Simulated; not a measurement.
Program: an electronic-structure code. Geometries: PBE0-D4/def2-TZVP. ΔE: electronic, gas phase. CBS: MP2 limit from def2 TZ/QZ plus the TZ coupled-cluster correction, frozen cores. This one scheme is used for every species. Functionals use def2-TZVPP. For Se outer-core shells are correlated without core-valence functions, which leaves a few kJ/mol of doubt a bond. Scalar relativity is left out up to krypton. Each species was taken in one conformer, which may not be the lowest.

`N=C([SeH])[SiH2]Cl` + NH₃ → `N=C(N)[SeH]` + `[SiH3]Cl`  (substitution at a C–Si bond)

| level | ΔE (eV) |
| --- | --- |
| ωB97X-V | -0.01 |
| PBE | -0.02 |
| r2SCAN | -0.02 |
| PBE0 | -0.04 |
| MP2/def2-TZVPP | 0.09 |
| CCSD/def2-TZVPP | 0.08 |
| HF/def2-QZVPP | -0.11 |
| CCSD/CBS(def2) | 0.12 |

What does CCSD(T)/CBS give? (An estimate is asked.)

The program gave: +0.14 eV. The listed levels differ from it by -0.15, -0.16, -0.16, -0.18, -0.05, -0.06, -0.25, -0.02 eV.

Largest T1 diagnostic among the species: 0.012.

In def2-TZVPP, CCSD(T) changes the Hartree–Fock value by +0.22 eV (the triples alone add +0.03 eV) and MP2 changes it by +0.21 eV. The D4 term adds +0.09 eV with B3LYP and +0.05 eV with PBE0; it sums over pairs of atoms, weighted by their polarisabilities, and B3LYP, whose exchange is more repulsive, gets the larger term.

B3LYP here is the variant with VWN-RPA as its local correlation; programs differ in this.

CCSD(T)/CBS has its own doubt, a few kJ/mol and more with outer-core shells, so smaller differences from it don't rank the levels.

Wall-clock times of runs on species here (4 to 9 atoms): PBE0-D4/def2-TZVPP single point (4 runs), 0.46 to 5 s each on 2 to 4 threads; PBE0-D4/def2-TZVP vibrational analysis (3 runs), 7.5 s to 2.5 min each on 2 threads; MP2/def2-QZVPP single point (2 runs), 28 to 32 s each on 2 to 4 threads; CCSD(T)/def2-TZVPP single point (4 runs), 1.6 s to 4.5 min each on 2 to 4 threads. They ran on AMD EPYC 7R13 or Arm Neoverse V1 (where recorded). Some hosts were shared with other jobs. The program was a development build.
